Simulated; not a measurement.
Reactions of CH7ClOSi2, SMILES `C[SiH2][SiH](O)Cl`.

Computed with an electronic-structure code on PBE0-D4/def2-TZVP structures; ΔE is electronic, products minus reactants. CCSD(T)/CBS adds triple-zeta CCSD(T) − MP2 to the extrapolated MP2 energy (def2 sets, frozen cores). This one scheme is used for every species. DFT in def2-TZVPP. For Br, Mg, Ti outer-core shells are correlated without core-valence functions, which leaves a few kJ/mol of doubt a bond. Scalar relativity is left out up to krypton. Each species was taken in one conformer, which may not be the lowest.

| reaction | B2PLYP (kJ/mol) | CCSD/CBS(def2) (kJ/mol) | HF/CBS(def2) (kJ/mol) | r2SCAN-D4 (kJ/mol) | CCSD(T)/CBS(def2) (kJ/mol) |
| --- | --- | --- | --- | --- | --- |
| `C[SiH2][SiH](O)Cl` + `[SH][Ti]([Cl])([Cl])[Cl]` → `C[S][Ti]([Cl])([Cl])[Cl]` + `O[SiH]([SiH3])Cl` | 44 | 47 | 49 | 47 | 44 |
| `C[SiH2][SiH](O)Cl` → `O[SiH]([SiH3])CCl` | 177 | 178 | 181 | 180 | 177 |
| `C[SiH2][SiH](O)Cl` + `O[SiH](O)S` → `O[SiH](O)S[SiH](O)Cl` + `C[SiH3]` | -80 | -81 | -80 | -83 | -83 |
| `C[SiH2][SiH](O)Cl` + `OC(O)[SiH3]` → `C[SiH2][SiH](O)O` + `OC([SiH3])Cl` | -3 | -3 | -1 | 0 | -3 |
| `C[SiH2][SiH](O)Cl` + `O[Si](O)(F)F` → `O[SiH](Cl)O[Si](O)(F)F` + `C[SiH3]` | -145 | -145 | -168 | -139 | -142 |
| `C[SiH2][SiH](O)Cl` + `NB(F)S` → `N[SiH](O)Cl` + `C[SiH2]B(F)S` | 53 | 51 | 56 | 54 | 49 |
| `C[SiH2][SiH](O)Cl` + `O[SiH](O)O` → `O[SiH](O)O[SiH](O)Cl` + `C[SiH3]` | -145 | -145 | -168 | -139 | -142 |
| `C[SiH2][SiH](O)Cl` + `[SiH3][N]([SiH3])[Mg][Cl]` → `C[SiH2][SiH](Cl)Cl` + `[OH][Mg][N]([SiH3])[SiH3]` | 81 | 80 | 103 | 81 | 78 |
| `C[SiH2][SiH](O)Cl` + HBr → `O[SiH](Cl)Br` + `C[SiH3]` | -107 | -107 | -120 | -104 | -106 |
| `C[SiH2][SiH](O)Cl` + `O[SiH2]CBS` → `C[SiH2]BS` + `O[SiH2]C[SiH](O)Cl` | -6 | -9 | -1 | -7 | -10 |

Largest T1 diagnostic: 0.026, for `[SH][Ti]([Cl])([Cl])[Cl]`, so its coupled-cluster energy is less sure.

Wall times of runs on species here (2 to 13 atoms): PBE0-D4/def2-TZVPP single point (26 runs), 0.5 to 13 s each on 2 to 8 threads, plus one NVIDIA H100 GPU for 4 of the runs; PBE0-D4/def2-TZVP vibrational analysis (19 runs), 3.5 s to 3.7 min each on 2 to 8 threads, plus one NVIDIA H100 GPU for one of the runs. They ran on various AMD EPYC, Arm Neoverse and Intel Xeon processors (where recorded). Some hosts and some GPUs were shared, and the program was a development build.
